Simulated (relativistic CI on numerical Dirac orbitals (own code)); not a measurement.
Calculated at this level of theory: Dirac-Coulomb-Breit CI, KLI orbitals optimised for each configuration, model QED, unscaled Slater integrals (own radial code, finite nucleus).

Configuration list (outside the closed core 1s2): 2s2.2p5, 2s.2p6, 2s2.2p4.3s, 2p6.3s, 2s2.2p4.3p, 2p6.3p, 2s2.2p4.3d, 2p6.3d, 2s.2p5.3s, 2s.2p5.3p, 2s.2p5.3d, 2s2.2p4.4s, 2s2.2p4.4p, 2s2.2p4.4d, 2s2.2p4.4f, 2s2.2p3.3s2, 2s2.2p3.3s.3p, 2s2.2p4.5s, 2s2.2p3.3s.3d, 2s2.2p4.5p, 2s2.2p3.3p2, 2s.2p5.4s, 2s2.2p4.5d, 2s2.2p4.5f, 2s2.2p4.5g, 2s.2p5.4p, 2s2.2p3.3p.3d, 2s.2p5.4d, 2s.2p5.4f, 2s.2p4.3s2, 2s2.2p3.3d2, 2s.2p4.3s.3p, 2s.2p4.3s.3d, 2s.2p4.3p2, 2s.2p5.5s, 2s.2p4.3p.3d. Levels of other configurations are missing.

At this charge energies of transitions that change n are usually good to better than 1 %, and those within a shell (Δn = 0) to a few per cent.

Outline of the computed level scheme of Rn LXXVIII. Lowest level of each configuration: 2s2.2p5 2P°_3/2 at 0.0 eV; 2s.2p6 2S_1/2 at 3430.7 eV; 2s2.2p4.3s 4P_5/2 at 11445.9 eV; 2s2.2p4.3p 4P°_3/2 at 11621.5 eV; 2s2.2p4.3d 4D_3/2 at 12598.3 eV; 2s.2p5.3s 4P°_5/2 at 14805.7 eV; 2s.2p5.3p 2D_5/2 at 14987.7 eV.

Some strong electric-dipole decays among the lowest 45 levels: 2s2.2p4.3d 2P_3/2 → 2s2.2p5 2P°_3/2 (3.7e+15 s⁻¹); 2s2.2p4.3d 2D_5/2 → 2s2.2p5 2P°_3/2 (3.2e+15 s⁻¹); 2s2.2p4.3d 2D_5/2 → 2s2.2p5 2P°_3/2 (1.9e+15 s⁻¹); 2s2.2p4.3d 2P_1/2 → 2s2.2p5 2P°_3/2 (1.4e+15 s⁻¹); 2s.2p5.3p 2P_1/2 → 2s2.2p5 2P°_3/2 (1.0e+15 s⁻¹); 2s.2p5.3p 2D_5/2 → 2s2.2p5 2P°_3/2 (9.6e+14 s⁻¹); 2s2.2p4.3d 4P_1/2 → 2s2.2p5 2P°_3/2 (7.4e+14 s⁻¹); 2s.2p5.3p 2D_3/2 → 2s2.2p5 2P°_3/2 (6.1e+14 s⁻¹).

LS names give the leading component of a level, which can be under half, so a name can repeat, a term be missing and a line seem to break the LS rules.

Run time: the calculation behind this took 3.3 s on one thread (processor not recorded).
